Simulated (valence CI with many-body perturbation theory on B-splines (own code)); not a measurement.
**Forbidden lines of Md²⁰⁺**

Method: relativistic CI+MBPT: three valence electrons over a frozen Dirac-Fock core [Xe] 4f14 5d10, radial functions for each j: 7 s, 7 p, 7 d, 7 f, 4 g, 2 h, with the one-electron correlation potential Σ1 (screened to all orders), the two-electron term Σ2, the three-electron term Σ3, Breit, model QED; selected single and double excitations, second order for the rest, scaled by the run's own slope (own B-spline code, finite nucleus).

No measured levels were compared; by estimate terms of the open shell hold to a few per cent of their energy, and close levels can change places; configurations with another count of f electrons can be misplaced by thousands of cm⁻¹. Excitations out of the core, of the other parity, are not computed and may begin above about 119 eV (a cautious bound); beyond it only levels of the ground parity were kept, without lifetimes.

Lines 1 to 37 of 37 in falling wavelength, among levels below 957310 cm⁻¹, chosen from the decays that carry over 1 % of a level's rate. Wavelengths and rates use the calculated energies, so an error of 4000 cm⁻¹ moves a line at 823.5 nm by 33 % and its rate by three times that or more. Electric multipoles are in the length gauge, E1 and E2 with the static RPA response of the core. Weak lines are less certain than strong ones. Lines between different terms over intervals too small for the method are left out, as are lines whose strength nearly cancels.

Levels are named by their leading jj configuration (3d3/2^4 stands for four electrons in 3d with j = 3/2), which in mixed levels can hold well under half, so a name can repeat and another be missing. Letters in brackets count levels of one name in rising energy.

```tsv
λ vac (nm)	Upper	Lower	Type	A (s⁻¹)	Branch %
823.5	(5f5/2 5f7/2 6s) J=11/2 [b]	(5f5/2 5f7/2 6s) J=13/2	M1	7.04e+00	10.0
714.2	(5f7/2^2 6s) J=13/2	(5f5/2 5f7/2 6s) J=11/2 [b]	M1	1.01e+01	2.4
602.3	(5f5/2 5f7/2 6s) J=13/2	(5f5/2 5f7/2 6s) J=11/2 [a]	M1	1.12e+02	100.0
594.9	(5f5/2 5f7/2 6s) J=11/2 [b]	(5f5/2 5f7/2 6s) J=9/2 [b]	M1	2.17e+01	30.7
516.2	(5f7/2^2 6s) J=11/2	(5f5/2 5f7/2 6s) J=11/2 [b]	M1	5.09e+01	8.0
482.4	(5f5/2 5f7/2^2) J=17/2	(5f5/2 5f7/2^2) J=15/2	M1	6.06e+01	27.3
457.5	(5f5/2 5f7/2 6s) J=11/2 [a]	(5f5/2^2 6s) J=9/2	M1	3.34e+02	100.0
400.5	(5f5/2 5f7/2 6s) J=11/2 [b]	(5f5/2 5f7/2 6s) J=9/2 [a]	M1	3.17e+01	44.8
382.5	(5f7/2^2 6s) J=13/2	(5f5/2 5f7/2 6s) J=13/2	M1	8.28e+01	19.7
343.9	(5f7/2 6s^2) J=7/2	(5f5/2 6s^2) J=5/2	M1	2.85e+02	100.0
276.4	(5f7/2^2 6s) J=11/2	(5f5/2 5f7/2 6s) J=9/2 [b]	M1	2.39e+02	37.8
244.0	(5f5/2 5f7/2^2) J=17/2	(5f5/2^2 5f7/2) J=15/2	M1	1.62e+02	72.7
233.9	(5f7/2^2 6s) J=13/2	(5f5/2 5f7/2 6s) J=11/2 [a]	M1	3.28e+02	77.9
225.5	(5f7/2^2 6s) J=11/2	(5f5/2 5f7/2 6s) J=9/2 [a]	M1	2.78e+02	43.9
207.8	(5f7/2^2 6s) J=11/2	(5f5/2 5f7/2 6s) J=11/2 [a]	M1	3.54e+01	5.6
197.6	(5f5/2 5f7/2 6s) J=11/2 [b]	(5f5/2^2 6s) J=9/2	M1	1.01e+01	14.3
142.9	(5f7/2^2 6s) J=11/2	(5f5/2^2 6s) J=9/2	M1	2.60e+01	4.1
81.40	(6s^2 6p1/2) J=1/2	(5f5/2 6s^2) J=5/2	E2	8.12e+02	100.0
36.64	(5f7/2 6s 6p3/2) J=11/2	(5f7/2 6s 6p1/2) J=9/2	M1	1.92e+05	13.6
36.64	(5f7/2 6s 6p3/2) J=11/2	(5f7/2 6s 6p1/2) J=9/2	E2	2.01e+04	1.4
36.03	(5f5/2 6s 6p3/2) J=9/2	(5f5/2 6s 6p1/2) J=5/2 [b]	E2	2.80e+04	1.4
35.59	(5f5/2 6s 6p3/2) J=1/2	(5f5/2 6s 6p1/2) J=3/2	M1	1.91e+05	4.6
35.07	(5f5/2 6s 6p3/2) J=9/2	(5f5/2 6s 6p1/2) J=7/2	M1	1.67e+05	8.5
35.07	(5f5/2 6s 6p3/2) J=9/2	(5f5/2 6s 6p1/2) J=7/2	E2	2.39e+04	1.2
34.41	(5f7/2 6s 6p3/2) J=11/2	(5f7/2 6s 6p1/2) J=7/2 [a]	E2	4.47e+04	3.2
33.81	(6s^2 6p3/2) J=3/2	(6s^2 6p1/2) J=1/2	M1	2.13e+05	1.1
32.84	(5f5/2 6s 6p3/2) J=1/2	(5f5/2 6s 6p1/2) J=5/2 [a]	E2	6.55e+04	1.6
27.51	(5f5/2 6s 6p3/2) J=1/2	(5f5/2 5f7/2 6s) J=3/2 [a]	E2	8.00e+04	1.9
27.26	(5f7/2 6s 6p3/2) J=11/2	(5f7/2^2 6s) J=13/2	E2	1.75e+04	1.2
26.92	(5f5/2 6s 6p3/2) J=9/2	(5f5/2 5f7/2 6s) J=13/2	E2	1.05e+05	5.3
25.77	(5f5/2 6s 6p3/2) J=9/2	(5f5/2 5f7/2 6s) J=11/2 [a]	E2	3.05e+04	1.5
25.67	(6s^2 6p3/2) J=3/2	(5f7/2 6s^2) J=7/2	E2	2.14e+05	1.1
25.44	(5f7/2 6s 6p3/2) J=11/2	(5f5/2 5f7/2 6s) J=13/2	E2	1.04e+05	7.4
24.87	(5f5/2 6s 6p3/2) J=1/2	(5f5/2^2 6s) J=5/2	E2	5.02e+04	1.2
24.54	(5f5/2 6s 6p3/2) J=1/2	(5f5/2^2 6s) J=3/2	E2	4.19e+04	1.0
24.41	(5f7/2 6s 6p3/2) J=11/2	(5f5/2 5f7/2 6s) J=11/2 [a]	E2	1.98e+04	1.4
24.39	(5f5/2 6s 6p3/2) J=9/2	(5f5/2^2 6s) J=9/2	E2	2.78e+04	1.4
```

Time and hardware: the calculation behind this took 1.7 min (wall time) on one thread of Intel Xeon at 2.3 GHz. The host was shared with other jobs.
